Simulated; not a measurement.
Results of a calculation; reference values are marked as such.
Problem. Species: Bh2+. Configuration: [Hg] 5f14 6p5.5 6d4 7s1.5 (fractional occupations, a model configuration). Code: a radial shooting solver on a logarithmic mesh with Libxc functionals. Model: Dirac Kohn-Sham, BP86, spin-unpolarised, spherical densities, finite nucleus; open shells are shared between the two j in proportion to 2j + 1; Fermi nuclear charge, rms radius 5.97 fm (estimated from 0.836 A^(1/3) + 0.57 fm). Some entries of the table are withheld. Estimate them.

orbital,occ.,eigenvalue (hartree),<r^2> (bohr^2),<1/r> (bohr^-1)
1s1/2,2,-6221.061,0.0001652,166.1
2s1/2,2,-1236.888,0.002366,43.79
2p1/2,2,-1202.408,(1),44.12
2p3/2,4,-893.9718,(2),27.22
3s1/2,2,-327.3970,0.01551,15.53
3p1/2,2,-310.7943,0.01364,15.52
3p3/2,4,-237.0145,0.01961,11.02
3d3/2,4,-210.9498,0.01443,10.92
3d5/2,6,-197.6333,0.01597,10.19
4s1/2,2,-91.37417,0.07005,6.638
4p1/2,2,-83.39118,0.06835,6.548
4p3/2,4,-62.76973,0.09293,5.015
4d3/2,4,-50.27586,0.08905,4.846
4d5/2,6,-46.78917,0.09623,4.585
4f5/2,6,(3),0.08406,4.362
4f7/2,8,(4),0.08727,4.265
5s1/2,2,-22.97243,0.2769,3.048
5p1/2,2,-19.51071,(5),2.941
5p3/2,4,-13.84234,(6),2.346
5d3/2,4,-8.78878,0.4566,2.134
5d5/2,6,-7.96756,0.4957,2.027
6s1/2,2,-4.33040,1.236,1.310
6p1/2,1.83333,(7),1.458,1.194
5f5/2,6,-2.17737,(8),1.600
6p3/2,3.66667,(9),2.148,0.9407
5f7/2,8,-2.02642,(10),1.556
6d3/2,1.6,-0.89009,4.004,0.6841
7s1/2,1.5,-0.86983,7.184,0.5019
6d5/2,2.4,-0.81281,4.505,0.6411
7p1/2,0,-0.62115,9.786,0.4267
7p3/2,0,-0.48905,13.89,0.3547

Solution. 
(1) 2p1/2 <r^2> (bohr^2): 0.001554
(2) 2p3/2 <r^2> (bohr^2): 0.002704
(3) 4f5/2 eigenvalue (hartree): -30.35043
(4) 4f7/2 eigenvalue (hartree): -29.34543
(5) 5p1/2 <r^2> (bohr^2): 0.2901
(6) 5p3/2 <r^2> (bohr^2): 0.3934
(7) 6p1/2 eigenvalue (hartree): -3.18140
(8) 5f5/2 <r^2> (bohr^2): 0.7886
(9) 6p3/2 eigenvalue (hartree): -2.14477
(10) 5f7/2 <r^2> (bohr^2): 0.8317

The run behind this took 0.3 s (wall time) on one thread (processor not recorded).
